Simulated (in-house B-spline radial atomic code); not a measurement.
Successive ionisation energies of radon; each step leads to the configuration of the next row (after the last: [Xe] 4f14 5d1). NIST's values go from ground level to ground level; the uncertainty of those that are theory runs from under 0.1 % in few-electron ions to several per cent in heavy many-electron ones. Computed with a radial B-spline atomic code at the basis-set limit: non-relativistic Hartree-Fock, average of the configuration, point nuclei.

This level leaves out relativity, spin-orbit splitting included, which matters for heavy ions.

```
  ion           configuration  ionisation energy (eV)  tabulated value (eV)  computed minus tabulated (eV)  highest orbital  largest mean radius (bohr)
 Rn5+  [Xe] 4f14 5d10 6s2 6p1                    58.7                    64                           -5.3               6p                      2.1143
 Rn6+      [Xe] 4f14 5d10 6s2                       ?                     ?                              ?                ?                           ?
 Rn7+      [Xe] 4f14 5d10 6s1                    92.4                   102                           -9.6               6s                      1.8428
 Rn8+          [Xe] 4f14 5d10                   158.4                   154                            4.4               5d                      1.0311
 Rn9+           [Xe] 4f14 5d9                   179.4                 173.9                            5.5               5d                       1.014
Rn10+           [Xe] 4f14 5d8                       ?                     ?                              ?                ?                           ?
Rn11+           [Xe] 4f14 5d7                   223.1                   218                            5.1               5d                     0.98364
Rn12+           [Xe] 4f14 5d6                   245.7                   240                            5.7               5d                     0.96965
Rn13+           [Xe] 4f14 5d5                       ?                     ?                              ?                ?                           ?
Rn14+           [Xe] 4f14 5d4                   292.3                   293                           -0.7               5d                     0.94367
Rn15+           [Xe] 4f14 5d3                   316.3                   317                           -0.7               5d                     0.93154
Rn16+           [Xe] 4f14 5d2                   340.8                   342                           -1.2               5d                     0.91992
```

Question: Fill in the row of Rn6+.

Answer: ionisation energy (eV): 79.5; tabulated value (eV): 88; computed minus tabulated (eV): -8.5; highest orbital: 6s; largest mean radius (bohr): 1.8854.

Question: Fill in the row of Rn10+.

Answer: ionisation energy (eV): 201.0; tabulated value (eV): 195; computed minus tabulated (eV): 6.0; highest orbital: 5d; largest mean radius (bohr): 0.99839.

Question: Fill in the row of Rn13+.

Answer: ionisation energy (eV): 268.8; tabulated value (eV): 264; computed minus tabulated (eV): 4.8; highest orbital: 5d; largest mean radius (bohr): 0.95635.

Question: Where is the largest jump?

Answer: From Rn7+ to Rn8+, by a factor of 1.71 (92.374 to 158.4 eV); the highest orbital goes from 6s to 5d.

Cost: 13 timed runs behind this needed 0.07 to 0.13 s of wall time each (median 0.09 s), on one thread (processor not recorded).
